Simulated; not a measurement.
`COB(S)S` + HCl → `SB(S)Cl` + CH₃OH  (ligand exchange at a B–O bond)

Computed with an electronic-structure code on PBE0-D4/def2-TZVP structures; ΔE is electronic, products minus reactants. CBS: MP2 limit from def2 TZ/QZ plus the TZ coupled-cluster correction, frozen cores. This one scheme is used for every species. DFT in def2-TZVPP. One conformer a species, not always the lowest.

`COB(S)S`:

```xyz
10

C     1.018   -0.930    0.866
O     0.805    0.109   -0.071
B    -0.434    0.487   -0.451
S    -0.625    1.829   -1.656
S    -1.909   -0.335    0.234
H     2.094   -1.044    0.991
H     0.569   -0.681    1.832
H     0.596   -1.873    0.507
H     0.693    2.046   -1.806
H    -2.808    0.392   -0.446
```

HCl:

Cartesian coordinates in Å:
```
Cl 0.382 -0.334 -0.389
H -0.382 0.334 0.389
```

`SB(S)Cl`:

Cartesian coordinates in Å:
```
S -1.323 -0.221 -0.607
B 0.187 0.051 0.326
S 1.778 0.192 -0.493
Cl 0.185 0.190 2.076
H -2.154 -0.245 0.448
H 1.327 0.033 -1.750
```

CH₃OH:

```xyz
6

C    -0.107   -0.339    0.017
O     0.002    1.008    0.416
H    -0.743   -0.838    0.749
H     0.863   -0.852    0.003
H    -0.575   -0.446   -0.970
H     0.561    1.468   -0.214
```

CCSD(T)/CBS gives +41.9 kJ/mol.

(1) Another level gave +36.8 kJ/mol. Which?
A. B2PLYP/def2-TZVPP
B. PBE0-D4/def2-TZVPP
C. revPBE/def2-TZVPP
D. CCSD/def2-TZVPP

Largest T1 diagnostic among the species: 0.013.

Answers

(1) B. PBE0-D4 36.8, CCSD/def2-TZVPP 45.9, B2PLYP 41.6, revPBE 28.1 kJ/mol.

Leaving LDA and LC-ωPBE aside and taking each functional with its dispersion term where it has one, the values, not all of them listed here, spread over 14.6 kJ/mol, from revPBE-D4 to CAM-B3LYP-D4. LDA lies +12.0 kJ/mol from PBE without D4. At CCSD(T), def2-SVP lies +7.0 kJ/mol from the extrapolated value and def2-TZVPP +3.0 kJ/mol.

CCSD(T)/CBS has its own doubt, a few kJ/mol and more with outer-core shells, so smaller differences from it don't rank the levels.

Wall-clock times of runs on species here (2 to 10 atoms): CCSD(T)/def2-SVP single point (4 runs), 0.1 to 2.5 s each; PBE0-D4/def2-TZVPP single point (4 runs), 0.2 to 1.9 s each; B3LYP-D4/def2-TZVPP single point (4 runs), 0.25 to 3 s each; PBE0-D4/def2-TZVP vibrational analysis (4 runs), 1.5 to 95 s each. They ran on 2 to 4 threads of Arm Neoverse V1 or Intel Xeon Platinum 8488C (where recorded). Some hosts were shared, so the times are rough. The program was a development build.
